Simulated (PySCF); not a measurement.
Compound: C5H5N2O2 (doublet state).
Structure used (GFN2-xTB), in Å, numbered top down from 1:
```xyz
14
C5H5N2O2 angstrom
C     -2.2620    0.6952   -0.3637
C     -1.0079   -0.0604   -0.2444
C     -0.8064   -1.4952   -0.3801
N      0.4583   -1.7696   -0.1907
C      1.0165   -0.5454    0.0648
O      2.3221   -0.4826    0.3045
C      2.9371    0.6487    0.7176
O      2.4415    1.6951    0.9735
N      0.1673    0.4875    0.0330
H     -2.0503    1.7168   -0.6692
H     -2.9399    0.2110   -1.0636
H     -2.7551    0.7365    0.6105
H     -1.5334   -2.2501   -0.6037
H      4.0114    0.4121    0.7894
```

The hyperfine couplings belong to this conformer and change with its torsions.

The species is `CC1=CN=C(OC=O)[N]1` [radical].

Computed, not measured: UKS B3LYP, pcH-1 on C H N O, non-relativistic, mean-field spin-orbit, GIAO in PySCF. Isolated species at its GFN2-xTB geometry (one conformer only). A GFN2-xTB geometry isn't a minimum of the functional, and hyperfine couplings can be far from their values at a DFT geometry. No stability test was run, so a lower SCF solution isn't excluded.

Largest spin populations (Mulliken): C2 (+0.38), C5 (+0.37), C3 (+0.28) and N9 (-0.10). Three atoms exceed +0.15. The positive populations add up to 1.16 and the negative ones to -0.16, together 2S = 1.

Q: McConnell's relation a(H) = Q·ρ ties the coupling of a proton on a planar π carbon to the spin population of that carbon. What Q do the computed values give?

A: 
| H | C | ρ(C) | a(H) (G) | a/ρ (G) |
| --- | --- | --- | --- | --- |
| H13 | C3 | +0.283 | -8.51 | -30.0 |

One proton gives one ratio, Q = -30.0 G, and no test of linearity.

Q: List the C–H protons on four-coordinate carbons next to a three-coordinate spin centre, with their couplings and θ (C–H bond against the normal to the plane of the centre's neighbours, projected along the bond that joins the two).

A: 
```csv
β H,on,centre,θ (°),cos²θ,a (G)
H10,C1,C2,63,0.20,+6.32
H11,C1,C2,60,0.25,+7.41
H12,C1,C2,1,1.00,+28.85
```

Fitting the Heller–McConnell form a = ρ(B0 + B2 cos²θ), with Mulliken ρ = 0.38, gives B0 = 1.0 G and B2 = 75.8 G, with a largest miss of 0.2 G. By this fit the coupling would be 28.9 G at θ = 0° and 0.4 G at 90°.

Q: What would the freely rotating methyl group on C1 show?

A: Three equal couplings, a 1:3:3:1 quartet. The mean of the three values of this geometry estimates the splitting: 14.2 G, or 39.8 MHz (three bonds 120° apart have a mean cos²θ of 1/2 at any torsion).

Couplings in gauss use g_iso = 2.0027.

Cost: the PySCF run behind this (14 atoms in its input) took 76 s on one thread of Arm Neoverse V1, with a peak memory of 1 GiB. The host was shared, so the time is rough.
